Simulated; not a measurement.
Al(SbMe3)H3 (C₃H₁₂AlSb): single points at one geometry.

```yaml
crystal:
  periodic: [false, false, false]
  atoms:
    - {symbol: Al, position_ang: [0.024557, 0.023060, -2.905649]}
    - {symbol: Sb, position_ang: [0.005008, -0.009535, -0.130761]}
    - {symbol: C, position_ang: [1.141381, 1.492001, 0.918779]}
    - {symbol: C, position_ang: [-1.881119, 0.236581, 0.883816]}
    - {symbol: C, position_ang: [0.718180, -1.754024, 0.916476]}
    - {symbol: H, position_ang: [1.026944, 1.355827, 2.003972]}
    - {symbol: H, position_ang: [0.779725, 2.488599, 0.628537]}
    - {symbol: H, position_ang: [2.201349, 1.402409, 0.641935]}
    - {symbol: H, position_ang: [-2.327877, 1.196057, 0.587064]}
    - {symbol: H, position_ang: [-2.559062, -0.578057, 0.592338]}
    - {symbol: H, position_ang: [-1.724462, 0.219186, 1.972132]}
    - {symbol: H, position_ang: [0.118700, -2.625589, 0.617795]}
    - {symbol: H, position_ang: [1.768679, -1.934103, 0.647689]}
    - {symbol: H, position_ang: [0.633054, -1.597458, 2.001621]}
    - {symbol: H, position_ang: [1.614010, 0.006226, -3.120351]}
    - {symbol: H, position_ang: [-0.749661, 1.414981, -3.099691]}
    - {symbol: H, position_ang: [-0.789414, -1.336151, -3.155701]}
basis:
  gaussian: {orbitals: def2-TZVP, initial_orbitals: start.molden}
hamiltonian: {xc: pbe, dispersion: d4}
scf: {omitted_lower_state_checks: [starts]}
output: {orbitals: {seedname: orbitals}}
```

The file start.molden holds the orbitals of an earlier run on this structure, at another level or in another basis.

```sh
$ dft run in.yaml --threads 2 --pin off --events-out ev --progress --plain --max-ram 32768MiB --backend cpu
```

Output, abridged:

```
Functional definition: PBE
1710 factors; their error is unknown
mean field evaluation 1: about -16433.5366 eV, gradient 1.0e1 eV
mean field evaluation 2: about -16433.6648 eV, gradient 1.4e-1 eV
mean field evaluation 4: about -16433.6268 eV, gradient 5.4e-4 eV
mean field -16433.62679610 eV, -603.9246456445 hartree, gradient 2.0e-5 eV, S^2 0.000000; 0 other end points of the search recorded, 0 dependent functions left out
reference -16433.62685666 eV, -603.9246478700 hartree; 33, 33 occupied and 219, 219 virtual orbitals, 1710 factors
Total energy: -16434.02599841 eV, -603.9393160588 hartree
Checks for a lower state left out: starts
```

Run time 4.1 s (2 threads of AMD EPYC 7R13 on a shared host).

First input, but with `hamiltonian: {xc: {name: r2SCANh}, dispersion: d4}`, `output: {forces: true, orbitals: {seedname: orbitals}}` (abridged; 14 s):

```
Functional definition: r2SCANh
mean field -16441.75037737 eV, -604.2231817496 hartree, gradient 2.2e-5 eV, S^2 0.000000
Total energy: -16441.86335945 eV, -604.2273337644 hartree
Atom 0 force     0.000110     0.000627    -0.043940 eV/Å
Atom 1 force    -0.005486     0.003544     0.418844 eV/Å
Atom 2 force     0.067145     0.088443     0.041610 eV/Å
Atom 3 force    -0.110909     0.014417     0.039105 eV/Å
Atom 4 force     0.041661    -0.102701     0.039215 eV/Å
Atom 5 force     0.028751     0.033998    -0.374747 eV/Å
Atom 6 force     0.116892    -0.341976     0.097734 eV/Å
Atom 7 force    -0.362000     0.024250     0.092548 eV/Å
Atom 8 force     0.158435    -0.324975     0.099609 eV/Å
Atom 9 force     0.235982     0.272803     0.098251 eV/Å
Atom 10 force    -0.037544     0.003078    -0.375504 eV/Å
Atom 11 force     0.199626     0.301238     0.100414 eV/Å
Atom 12 force    -0.356718     0.067627     0.090861 eV/Å
Atom 13 force     0.024011    -0.038566    -0.375132 eV/Å
Atom 14 force    -0.090721    -0.001470     0.017262 eV/Å
Atom 15 force     0.046147    -0.078794     0.014519 eV/Å
Atom 16 force     0.044619     0.078457     0.019352 eV/Å
Dipole moment:    -0.007660    -0.012248     1.071564 e Å
Checks for a lower state left out: starts
```

First input, but with `gaussian: {orbitals: def2-TZVPD, initial_orbitals: start.molden}` (abridged; 3.2 s, on the card):

```
Functional definition: PBE
mean field -16433.65426714 eV, -603.9256551864 hartree, gradient 8.4e-6 eV, S^2 0.000000
Total energy: -16434.05348116 eV, -603.9403260312 hartree
Checks for a lower state left out: starts
```

As the first input, with `gaussian: {orbitals: STO-3G}`, `hamiltonian: {xc: hf}` (abridged; 0.55 s):

```
Functional definition: HF
mean field -179856.11215682 eV, -6609.5902109116 hartree, gradient 4.2e-5 eV, S^2 0.000000
Total energy: -179856.11215682 eV, -6609.5902109116 hartree
Checks for a lower state left out: starts
```

First input, but with `gaussian: {orbitals: def2-SVP, initial_orbitals: start.molden}`, `hamiltonian: {xc: pbe0, dispersion: d4}` (abridged; 3.2 s):

```
Functional definition: PBE0
mean field -16429.16749138 eV, -603.7607692185 hartree, gradient 2.5e-5 eV, S^2 0.000000
Total energy: -16429.51279669 eV, -603.7734589545 hartree
Checks for a lower state left out: starts
```

As the first input, with `gaussian: {orbitals: def2-TZVPD, initial_orbitals: start.molden}`, `hamiltonian: {xc: {name: r2SCANh}, dispersion: d4}` (abridged; 4.2 s, on the card):

```
Functional definition: r2SCANh
mean field -16441.77359384 eV, -604.2240349392 hartree, gradient 2.0e-5 eV, S^2 0.000000
Total energy: -16441.88657986 eV, -604.2281870987 hartree
Checks for a lower state left out: starts
```

As the first input, with `correlation: {method: mp2}` and without the key `hamiltonian` (abridged; 7.5 s):

```
Functional definition: HF
mean field -16375.72260740 eV, -601.7967059585 hartree, gradient 3.1e-6 eV, S^2 0.000000
12 core orbitals not correlated: weight in the atoms' cores, before any rotation towards them, 1.000 or more for the frozen orbitals, at most 0.000 for the correlated occupied ones
second order -26.39171334 eV of doubles, -0.00000000 eV of singles
Total energy: -16402.11432074 eV, -602.7665835349 hartree
Checks for a lower state left out: starts
```

Geometry: r2SCAN-D4/def2-SVP.

In the def2 sets Sb takes a core potential, while STO-3G treats all electrons; there is no spin–orbit coupling. Correlated methods freeze 12 core orbitals; core or outer-core shells of Sb are correlated, in sets that lack core-valence functions.
